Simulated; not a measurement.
Reactions of CH7FO2Si2 (`O[SiH2]C[SiH](O)F`).

Isolated molecules relaxed with PBE0-D4/def2-TZVP; ΔE leaves out vibrations. CBS: MP2 limit from def2 TZ/QZ plus the TZ coupled-cluster correction, frozen cores. This one scheme is used for every species. Functionals use def2-TZVPP. Triplets are unrestricted, without spin–orbit coupling. def2 core potentials past Kr. For Ge, Sn outer-core shells are correlated without core-valence functions, which leaves a few kJ/mol of doubt a bond. Scalar relativity is left out up to krypton. One conformer a species, not always the lowest.

```tsv
reaction	r2SCAN-D4 (kJ/mol)	ωB97M-V (kJ/mol)	CCSD(T)/CBS(def2) (kJ/mol)
`O[SiH2]C[SiH](O)F` + `C[NH][GeH3]` → `C[N]([GeH3])[SiH](O)F` + `C[SiH2]O`	-54	-55	-57
`O[SiH2]C[SiH](O)F` + `CO[Si](O)(O)O` → `O[SiH2]O[Si](O)(O)O` + `CC[SiH](O)F`	-156	-157	-161
`O[SiH2]C[SiH](O)F` + `[CH3][SnH]([OH])[SH]` → `O[SiH2]C[SiH](O)O` + `[CH3][SnH]([F])[SH]`	11	11	15
`O[SiH2]C[SiH](O)F` + HCl → `O[SiH2]CCl` + `O[SiH2]F`	107	106	104
`O[SiH2]C[SiH](O)F` → `[CH2]` (triplet) + `O[SiH2][SiH](O)F`	509	541	533
`O[SiH2]C[SiH](O)F` + `O[SiH2]C[SiH](O)O` → `O[SiH](O)C[SiH](O)F` + `O[SiH2]C[SiH2]O`	-12	-12	-11
`O[SiH2]C[SiH](O)F` + `O[SiH](F)[SiH2]S` → `O[Si@H](F)[Si@H](O)F` + `O[SiH2]C[SiH2]S`	50	49	47
`O[SiH2]C[SiH](O)F` → `C[SiH](F)O[SiH2]O`	-106	-105	-107
`O[SiH2]C[SiH](O)F` + `Cl[C@H]1O[C@@H]1Cl` → `O[Si@H](Cl)C[Si@@H](O)F` + `ClC1CO1`	-164	-166	-166
`O[SiH2]C[SiH](O)F` + HCl → `O[SiH2]C[SiH](O)Cl` + H–F	46	45	43
```

Largest T1 diagnostic: 0.013, for `O[Si@H](F)[Si@H](O)F`.

Wall-clock times of runs on species here (2 to 14 atoms): PBE0-D4/def2-TZVPP single point (26 runs), 0.15 to 12 s each on 2 to 4 threads, plus one NVIDIA H100 GPU for 9 of the runs; PBE0-D4/def2-TZVP vibrational analysis (15 runs), 1.2 s to 3.2 min each on 2 to 4 threads. They ran on various AMD EPYC, Arm Neoverse and Intel Xeon processors (where recorded). Some hosts and some GPUs were shared, and the program was a development build.
